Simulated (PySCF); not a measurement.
Species: (H2Ga-mu-NHMe)3, C3H18Ga3N3.
Cartesian coordinates in Å at the PBE0-D3(BJ)/def2-SVP level; atoms count from 1:
```xyz
27
C3H18Ga3N3 angstrom
Ga    -0.0101   -1.8113   -0.7789
H      0.5922   -3.2711   -0.7663
H     -0.9734   -1.2885   -1.9162
N     -0.8893   -1.4951    0.9932
C      0.0048   -1.7201    2.1366
Ga    -1.9206    0.2359    1.0547
H     -1.7010    0.8926    2.4685
H     -3.3396   -0.0886    0.4435
N     -0.9301    1.3615   -0.2820
C     -1.4272    2.7432   -0.2489
Ga     1.0603    1.3254   -0.0593
H      1.3812    1.3673    1.4837
H      1.6653    2.3527   -1.0941
N      1.5273   -0.5222   -0.7130
C      2.2025   -0.5141   -2.0195
H     -1.6236   -2.2059    1.0241
H      0.7668   -0.9277    2.1697
H      0.5183   -2.6942    2.0669
H     -0.5394   -1.6785    3.0930
H     -1.1465    0.9639   -1.1991
H     -2.5165    2.7895   -0.4142
H     -1.2235    3.1828    0.7397
H     -0.9324    3.3738   -1.0056
H      2.1847   -0.8945   -0.0255
H      1.5150   -0.1263   -2.7855
H      3.0940    0.1326   -2.0180
H      2.5080   -1.5286   -2.3272
```

Computed at PBE0/pcSseg-1 (pcSseg-2 on Ga) (PySCF, non-relativistic), with Q(69Ga) = 0.171 b, Q(14N) = 0.02044 b: Ga1, 69Ga (I = 3/2): χzz = -59.03 MHz, η = 0.561; N4, 14N (I = 1): χzz = 2.646 MHz, η = 0.957; Ga6, 69Ga (I = 3/2): χzz = -63.35 MHz, η = 0.494; N9, 14N (I = 1): χzz = 2.643 MHz, η = 0.898; Ga11, 69Ga (I = 3/2): χzz = -61.09 MHz, η = 0.533; N14, 14N (I = 1): χzz = 2.649 MHz, η = 0.932.

Question: Find the zero-field quadrupole resonance frequencies of 69Ga at Ga1.

Answer: From ν = (|χ|/2)√(1 + η²/3): ν = 31.03 MHz (gallium bonded to 2 N and 2 H).

Question: Where would the pure quadrupole (NQR) lines of 14N at N4 fall for the rigid, isolated species?

Answer: From ν± = (3/4)|χ|(1 ± η/3) and ν0 = |χ|η/2: ν+ 2.617 MHz, ν− 1.351 MHz, ν0 1.266 MHz (nitrogen bonded to C, 2 Ga and H).

Question: Where would the pure quadrupole (NQR) lines of 69Ga at Ga6 fall for the rigid, isolated species?

Answer: From ν = (|χ|/2)√(1 + η²/3): ν = 32.93 MHz (gallium bonded to 2 N and 2 H).

Question: Find the zero-field quadrupole resonance frequencies of 14N at N9.

Answer: From ν± = (3/4)|χ|(1 ± η/3) and ν0 = |χ|η/2: ν+ 2.576 MHz, ν− 1.389 MHz, ν0 1.187 MHz (nitrogen bonded to C, 2 Ga and H).

Question: Find the zero-field quadrupole resonance frequencies of 69Ga at Ga11.

Answer: From ν = (|χ|/2)√(1 + η²/3): ν = 31.96 MHz (gallium bonded to 2 N and 2 H).

Question: Find the zero-field quadrupole resonance frequencies of 14N at N14.

Answer: From ν± = (3/4)|χ|(1 ± η/3) and ν0 = |χ|η/2: ν+ 2.604 MHz, ν− 1.370 MHz, ν0 1.234 MHz (nitrogen bonded to C, 2 Ga and H).

In a crystal, neighbours and librations shift these lines. The calculation is non-relativistic, for gallium too. These gradients aren't converged with respect to the basis.

The run behind these numbers computed NMR shieldings as well. Time: 1.7 min wall, 3.8 min CPU (grids of density and orbitals included); peak memory 3.1 GiB. Hardware: Intel Xeon 6975P-C, 2 threads, shared host with 192 logical CPUs at a one-minute load of 76.

One conformer stands for the species.
